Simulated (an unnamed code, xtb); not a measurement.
One start, two levels: [B5]−, start arrangement: trigonal bipyramid.

```xyz
5

B     -0.0516     0.7194    -0.6603
B     -0.7784    -0.2138     0.5520
B      0.8300    -0.5057     0.1084
B      0.4292     0.9098     0.9576
B     -0.4292    -0.9098    -0.9576
```
Charge -1, spin multiplicity 1.

With GFN2-xTB in xtb 6.7.1 the first stationary point (first-order saddle, 60i cm⁻¹; C2v) lies 139.8 kJ/mol below the start; after following the imaginary mode down by a further 0.24 kJ/mol, the atoms rearrange to a network that is three-dimensional, 8 bonds (4 B with 3 neighbours, 1 B with 4 neighbours), SMILES B12B3B4B1[B-]234; point group Cs.

Q: What does B3LYP (VWN5)-D3(BJ)/def2-TZVPD, restricted as run in the unnamed code give from the same start?

A: A different structure: the first stationary point (saddle of order 4, 669i, 669i, 73i, 72i cm⁻¹; D3h, probably held by the symmetry of the start) lies 31.80 kJ/mol below the start; after following the imaginary mode down by a further 70.6 kJ/mol, the atoms rearrange to a network that is three-dimensional, 7 bonds (1 B with 2 neighbours, 4 B with 3 neighbours), SMILES B1=[B-]2B3B1B32; point group C2v.
Bond lengths (Å): B1–B3 1.661, B1–B4 1.574, B1–B5 1.574, B2–B4 1.813, B2–B5 1.813, B3–B4 1.574, B3–B5 1.574; angles (°): B3–B1–B4 58.2, B3–B1–B5 58.2, B4–B1–B5 94.4, B4–B2–B5 79.1, B1–B3–B4 58.2, B1–B3–B5 58.2, B4–B3–B5 94.4, B1–B4–B2 82.1, B1–B4–B3 63.7, B2–B4–B3 82.1, B1–B5–B2 82.1, B1–B5–B3 63.7, B2–B5–B3 82.1. The multiplicity was held at 1; other spin states were not compared, and one may lie lower.
B3LYP (VWN5)-D3(BJ): Another start of this set ends 298.1 kJ/mol lower at this level (planar, 7 bonds (2 B with 2 neighbours, 2 B with 3 neighbours, 1 B with 4 neighbours); C2v). Bonds are judged by distance (1.2 times the sum of covalent radii, 1.32 for bridging hydrogen, 1.5 where pieces are held stiffly; atoms across a flat four-ring of two O, N, S or halogen bridges, and doubly bridged s-block atoms, are not joined).
